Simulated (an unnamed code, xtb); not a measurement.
# CH4ClFGe: where a starting geometry ends

The starting geometry of this gas-phase singlet has its atoms placed at random.

```xyz
8

C     0.6417    0.6888   -0.7461
Cl   -0.7677    0.0985   -1.7957
F     1.9527    0.6073   -0.6076
Ge   -1.7990   -0.5151    0.3722
H    -0.4692    0.5344    0.1335
H     2.1370   -0.3019   -0.1045
H     1.3100   -0.2047   -0.9640
H    -1.3278    0.6334    1.7814
```

Task: Guess where an optimisation with r2SCAN-D4/def2-SVP ends from this start.

Result: It loosens into CH3ClGe + FH, which stay close as a complex. Distances that change by over a tenth: F3–H6 (1.06 → 0.93 Å), Ge4–H8 (1.88 → 1.59 Å). Contacts that open: C1–F3 (1.32 → 3.29 Å), F3–H7 (1.10 → 3.67 Å), Ge4–H5 (1.71 → 2.74 Å). Contacts that close: C1–Ge4 (2.94 → 2.02 Å), C1–H5 (1.43 → 1.10 Å).

The energy falls by 16.46 eV over 32 steps:

| step | E − E(last) (eV) |
| --- | --- |
| 1 | 16.462 |
| 4 | 4.370 |
| 8 | 1.943 |
| 11 | 0.706 |
| 15 | 0.260 |
| 18 | 0.237 |
| 22 | 0.110 |
| 25 | 0.023 |
| 29 | 0.000 |
| 32 | 0.000 |

Final geometry (Å):

```xyz
8

C    -0.2419    0.6142   -1.1683
Cl   -1.9862    0.0987   -1.4177
F     2.1140    0.0292    1.0507
Ge   -0.0845   -0.7512    0.3067
H    -0.2456    1.6868   -0.9357
H     2.5478   -0.7903    0.9700
H     0.2826    0.4116   -2.1114
H    -0.7084    0.2416    1.3748
```

From the same start GFN2-xTB reaches the same bonding as this run.

From so rough a start the end depends on the optimiser's path, so another program may land elsewhere. The end wasn't checked by frequencies. Run with the unnamed code, 4.6 min on 1 thread of Intel(R) Xeon(R) Processor @ 2.50GHz (Skylake/Cascade Lake) (shared host).
